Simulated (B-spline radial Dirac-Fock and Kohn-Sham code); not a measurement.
X-ray lines that fill the M3 vacancy in Ra²⁺

System: Ra²⁺ in the configuration 1s2 2s2 2p6 3s2 3p6 3d10 4s2 4p6 4d10 4f14 5s2 5p6 5d10 6s2 6p6.

Input of the calculation (task.json; shells as n, l, electrons):

```json
{"items": [{
  "Z": 88,
  "q": 2,
  "cfg": [[1, 0, 2], [2, 0, 2], [2, 1, 6], [3, 0, 2], [3, 1, 6], [3, 2, 10], [4, 0, 2], [4, 1, 6], [4, 2, 10], [4, 3, 14], [5, 0, 2], [5, 1, 6], [5, 2, 10], [6, 0, 2], [6, 1, 6]],
  "A": 226,
  "rrms": 5.7211,
  "do": ["binding", "quiet", "decay"],
  "holes": ["K", "L1", "L2", "L3", "M1", "M2", "M3", "M4", "M5", "N1", "N2", "N3", "N4", "N5", "N6", "N7"]
}]}
```

Run with: `python xray_run.py task.json out`

Level of theory: one-electron (LDA, Dirac) transition rates at Dirac-Fock energies; a radial atomic solver.

| line | multipole | energy (eV) | width (meV) | share (%) |
| --- | --- | --- | --- | --- |
| M3-M4 | E1 | 541.3 | 0.147 | 0.140 |
| M3-M5 | E1 | 683.9 | 2.84 | 2.70 |
| M3-N1 | E1 | 2576.3 | 15.9 | 15.1 |
| M3-N2 | E2 | 2727.4 | 0.0506 | 0.0481 |
| M3-N3 | E2 | 2906.7 | 0.0425 | 0.0404 |
| M3-N4 | E1 | 3150.3 | 7.84 | 7.45 |
| M3-N5 | E1 | 3183.6 | 59.6 | 56.6 |
| M3-N6 | E2 | 3504.7 | 0.128 | 0.121 |
| M3-N7 | E2 | 3512.6 | 0.757 | 0.720 |
| M3-O1 | E1 | 3534.4 | 3.87 | 3.68 |
| M3-O4 | E1 | 3719.4 | 1.52 | 1.45 |
| M3-O5 | E1 | 3725.0 | 11.7 | 11.2 |
| M3-P1 | E1 | 3757.7 | 0.760 | 0.722 |

The listed lines hold 100.0 % of the radiative rate. The radiative width is 0.105 eV in the length form and 0.104 eV in the velocity form; the two differ because the transition energies are not eigenvalue differences of the potential that gave the orbitals.
